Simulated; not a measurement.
C2H3ClGe, SMILES `C=[CH][Ge][Cl]` (charge 0, multiplicity 3).

Cartesian coordinates (Å):
SMILES: [Ge]([Cl])[CH]=C
```xyz
7

C     -0.9825     0.2516    -0.0120
C     -0.1274    -0.7730    -0.0632
Ge     1.8028    -0.5502     0.0154
Cl     2.4609     1.5267     0.1949
H     -2.0513     0.0697    -0.0598
H     -0.6627     1.2815     0.0771
H     -0.4398    -1.8063    -0.1523
```
Charge 0, spin multiplicity 3.

Q: Give the CASSCF energy (for this triplet the same as ROHF) and the corrected energy for frozen-core SC-NEVPT2@CASSCF(2e,2o)/cc-pVTZ // B3LYP-D3(BJ)/def2-TZVP run with an electronic-structure code.

A: 
```json
{
 "CASSCF energy": "-2612.393 Ha",
 "corrected_energy": "-2613.05 Ha"
}
```
